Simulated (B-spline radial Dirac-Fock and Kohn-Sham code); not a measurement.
**The Ag-like isoelectronic sequence (47 electrons), Z = 92 to 103**

Level of theory: relaxed Dirac-Fock hole states (ΔSCF) with Breit and QED corrections and a finite nucleus; a radial B-spline solver. Binding energies in eV, tabulated ground configurations ([Kr] 4d10 4f1 throughout). The model has no electron correlation.

```tsv
ion	2p3/2	3s	3d5/2	4d5/2	outermost level	NIST ionisation energy
U⁴⁵⁺	19223.7	7580.0	5575.9	2506.4	2205.7 (4f)	2220 ± 110
Np⁴⁶⁺	?	?	?	?	?	?
Pu⁴⁷⁺	20265.7	8112.3	5949.3	2699.7	2387.5 (4f)	2390 ± 120
Am⁴⁸⁺	20797.7	8387.9	6140.5	2798.9	2481.0 (4f)	2480 ± 120
Cm⁴⁹⁺	21337.0	8670.2	6334.6	2899.9	2576.2 (4f)	2580 ± 120
Bk⁵⁰⁺	21883.7	8958.8	6531.8	3002.6	2673.1 (4f)	2670 ± 140
Cf⁵¹⁺	22437.8	9254.2	6731.9	3107.0	2771.8 (4f)	2750 ± 140
Es⁵²⁺	22999.2	9556.6	6935.0	3213.2	2872.1 (4f)	2850 ± 140
Fm⁵³⁺	23568.1	9865.9	7141.1	3321.1	2974.1 (4f)	2950 ± 150
Md⁵⁴⁺	24144.3	10182.7	7350.1	3430.7	3077.8 (4f)	3050 ± 150
No⁵⁵⁺	24727.9	10507.0	7562.1	3542.1	3183.3 (4f)	3140 ± 160
Lr⁵⁶⁺	25319.0	10838.8	7777.1	3655.2	3290.4 (4f)	3250 ± 160
```

Q: Fill in the row of Np⁴⁶⁺.

A: 2p3/2 19741.0, 3s 7843.4, 3d5/2 5761.1, 4d5/2 2602.2, outermost 2295.7 (4f), NIST 2310 ± 110 eV.

NIST's values are for the lowest levels; a dash marks a value that is missing or belongs to another shell. Their kind here: theoretical. Where a p, d or f shell is open in either ion the computed value averages over both j values and all terms, while the table refers to the lowest levels; that difference holds spin-orbit splitting (largest in heavy or highly charged ions), term energies where several electrons share open shells, and correlation, and it can reach 10 % or more.
